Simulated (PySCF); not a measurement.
**Structure from NMR data**

The spectra below were simulated for a compound C6H9FOSi.

$^{1}$H NMR (400 MHz, computed): δ 4.19 (m, 1H), 4.08 (m, 1H), 3.98 (m, 1H), 3.97 (m, 1H), 3.93 (m, 1H), 3.01 (m, 1H), 2.84 (m, 1H), 2.53 (d, 1H), 1.51 (m, 1H).

$^{13}$C{$^{1}$H} NMR (computed): δ 82.0 (C), 80.1 (CH), 71.8 (CH), 65.2 (CH2), 64.2 (CH2), 9.8 (CH).

Computational details: geometry: PBE0-D3(BJ)/def2-SVP, HF/pcSseg-1 with gauge-including orbitals, in PySCF (no relativistic terms, isolated molecule, single conformer).

Referencing at the same level of theory: TMS for $^{1}$H (σref 31.69) and $^{13}$C (σref 190.85).

Q: Propose a structure and justify it.

A: 
- Rings plus π bonds: 3 (1 ring in the answer).
- 6 carbon signals for 6 carbons: no two carbons are equivalent.
- Carbon types of the structure: 1 × C, 3 × CH, 2 × CH2, leaving 2 H on heteroatoms.
- δC 82.0: alkyne carbon; sp carbons lie upfield of alkene carbons because the cylindrical π system leaves one tensor component strongly shielded.
- δC 80.1: terminal alkyne carbon; the triple bond shields along its axis, which puts it between sp3 and sp2 carbons.
- δC 71.8: sp3 CH bonded to F and Si; deshielded by the electronegative neighbour.
- δC 65.2, 64.2: sp3 CH2 bonded to O; pulled downfield by the heteroatom.
- δC 9.8: propargylic sp3 CH bonded to Si; an electropositive neighbour leaves it electron-rich and shielded.
- δH 4.08, 3.98, 3.01, 2.84: hydrogen on an sp3 CH2 bonded to O; its carbon carries O, an electronegative neighbour.
- δH 3.97: hydrogen on an sp3 CH bonded to F and Si; its carbon carries F, hence the downfield position.

Structure: `C#C[C@@H]1COC[C@H](F)[SiH2]1`.

The data come from this structure; uniqueness wasn't tested.

Splittings by $^{19}$F in the carbon and heteronuclear signals aren't shown, as no couplings were computed. Shifts are as computed. Against solution values, carbons near 30 ppm lie about -0 ppm off and those near 130 ppm about +7 ppm. Of 1309 compounds with measured shifts, 239 miss one by over three times the rms of a fit or turn the order of signals round; such compounds aren't used in these exercises. No couplings were computed; multiplicities are counted from neighbouring protons, with m where these are inequivalent, close in shift, in a saturated or five-membered ring or joined by F or P, and br s for small geminal =CH2 splittings.

Timing: the HF/pcSseg-1 NMR shielding run behind this (18 atoms in its input) needed 18 s of wall time on one thread of Arm Neoverse V1, with a peak memory of 1 GiB. The host was shared, so the time is rough.
